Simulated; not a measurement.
Harmonic frequencies (cm⁻¹) at PBE0-D4/def2-TZVP from the program: 64, 165, 350, 415, 473, 550, 608, 864, 928, 1106, 1211, 1266, 1313, 1421, 1458, 3009, 3048, 3870.

Each molecule was computed in one conformer, which needn't be the lowest.

Which molecule is it?
A. `OB(Cl)CF`
B. `OBC(F)Cl`
C. `COB(F)Cl`
D. `OC(F)BCl`

A.

Wall-clock times of runs on species here: PBE0-D4/def2-TZVP vibrational analysis (4 runs), 1.9 to 2.3 min each. They ran on 2 threads of Arm Neoverse V1 or Arm Neoverse V2 (where recorded). Some shared hosts; development build.
